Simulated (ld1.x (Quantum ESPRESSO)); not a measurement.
# Scattering properties, TM semilocal potential for dysprosium (Dy)

```
Element                 : Dy (Z = 66)
Generator               : ld1.x (Quantum ESPRESSO) 7.5
Type                    : norm-conserving Troullier–Martins (semilocal form)
Functional              : PBE
Relativity              : scalar-relativistic
Frozen core             : [Xe]
Valence charge          : 12
Reference configuration : 4f9 5d1 6s2 6p0
Partial waves           : 6s (bound): rc 3.05 bohr; 5d (bound): rc 2.15 bohr; 4f (bound): rc 1.40 bohr; 6p (bound, empty): rc 3.60 bohr
Local potential         : the p channel
Core correction         : a·sin(br)/r model core inside 0.75 bohr
```

The phase is arctan(r·u′/u) with u = r·R(r), unwrapped; energies in Ry, scanned from -3 to 5 Ry. A pole is an energy at which the radial function vanishes at the test radius. The pseudo phase is shifted by a multiple of π to meet the all-electron one at the reference energy, and phase errors are pseudo minus all-electron; the curves can meet again beyond the range given. Levels narrower than the energy grid can be missing from the lists of poles.

For each channel, where are the poles, and over which energies does the pseudopotential scatter like the atom?

| channel | radius (bohr) | reference energy (Ry) | poles, all-electron | poles, pseudo | unbroken range about the reference energy with phases within 0.05 rad | phase error 1 Ry above the reference energy (rad) |
| --- | --- | --- | --- | --- | --- | --- |
| s | 3.92 | -0.31 | 0.44, 4.31 | 0.42, 3.13 | below 1.2 | -0.013 |
| p | 3.92 | -0.10 | -2.08, 1.21 | 1.03, 3.58 | -2.0 to 1.2 | -0.034 |
| d | 3.92 | -0.17 | 0.04, 2.68 | 0.04, 2.65 | below 4.2 | -0.004 |
| f | 3.92 | -0.68 | 1.88, 4.98 | 1.94 | below 2.7 | +0.003 |

Phases in the f channel:

```
E (Ry)  all-electron  pseudo
 -3.00         1.432   1.432
 -2.52         1.421   1.421
 -2.04         1.407   1.407
 -1.56         1.389   1.389
 -1.08         1.361   1.361
 -0.60         1.335   1.335
 -0.12         1.249   1.249
  0.36         1.048   1.051
  0.84        -0.134  -0.090
  1.32        -1.327  -1.310
  1.80        -1.548  -1.535
  2.28        -1.671  -1.650
  2.76        -1.858  -1.792
  3.24        -3.200  -2.371
  3.72        -4.452  -4.290
  4.20        -4.613  -4.562
  4.68        -4.682  -4.649
```

Run time: the run behind this took 2.5 s of wall time on one thread (processor not recorded).
